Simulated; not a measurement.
The mean radii <r> (bohr) of the occupied orbitals of an atom or ion are listed with their occupations. All-electron calculation, scalar-relativistic Kohn-Sham, SCAN, spin-polarised, spherical densities, finite nucleus; meta-GGA in the generalised Kohn-Sham scheme; Fermi nuclear charge, rms radius of each element as measured or else 0.836 A^(1/3) + 0.57 fm. Program: a radial shooting solver on a logarithmic mesh with Libxc functionals.

orbital  occ.      <r>
1s down     1  0.01280
1s up       1  0.01280
2s up       1  0.05369
2s down     1  0.05369
2p up       3  0.05064
2p down     3  0.05064
3s up       1   0.1386
3s down     1   0.1386
3p up       3   0.1438
3p down     3   0.1438
3d up       5   0.1312
3d down     5   0.1312
4s up       1   0.2987
4s down     1   0.2988
4p up       3   0.3234
4p down     3   0.3234
4d up       5   0.3350
4d down     5   0.3349
4f up       7   0.3277
4f down     7   0.3275
5s up       1   0.6149
5s down     1   0.6137
5p up       3   0.6925
5p down     3   0.6914
5d up       5   0.8035
5d down     5   0.8037
6s up       1    1.346
6s down     1    1.363
6p up       3    1.656
6p down     3    1.671
5f up       7    1.193
7p up       1    4.168

Name the element and its charge. Open shells, if any, are filled with parallel spins first.

Answer. Z = 96, curium, charge +2: Cm2+ in [Rn] 5f7 7p1. The 1s radius gives Z: for a bare nucleus <r> = (2 gamma + 1)/(2Z) with gamma = sqrt(1 - (Z/c)^2), 0.01264 bohr for Z = 96, and screening makes it slightly larger (0.01280 here). The occupations add up to 94, and the charge is Z minus that.

Cost: the calculation behind this took 0.5 s on one thread of Arm Neoverse N1. The host was shared, so the time is rough.
